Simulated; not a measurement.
Task: Charge is removed step by step from the 6s down level of neutral californium, starting from [Xe] 4f14 5d10 5f10 6s(up 1, down 1) 6p6 7s2. Level of theory: scalar-relativistic Kohn-Sham, PBE, spin-polarised, spherical densities, finite nucleus; open shells are filled with parallel spins first (spin-orbit coupling, left out, can overturn this in heavy ions); Fermi nuclear charge, rms radius 5.84 fm (estimated from 0.836 A^(1/3) + 0.57 fm) (a radial shooting solver on a logarithmic mesh with Libxc functionals). At the starting occupation the eigenvalue is -54.896 eV. Estimate the energy to remove one whole electron from this level, the eigenvalue at the end, and how far E(n) bends from a straight line.

Result: Delta-SCF 60.225 eV; final eigenvalue -66.018 eV; the deviation from the straight line is -1.394 eV at 0.5 electron removed, the largest on the grid computed. Slater's transition state (half an electron removed) gives 60.229 eV. Integrating minus the eigenvalue over the occupation (Janak's theorem) gives 60.305 eV. In this scalar-relativistic scheme the density is built from large components alone, so the theorem holds only approximately. The mean slope of the eigenvalue, de/dn, is 11.1 eV per electron.

Run times: 5 timed runs behind this took 0.29 to 0.31 s of wall time each (median 0.3 s), on one thread (processor not recorded).
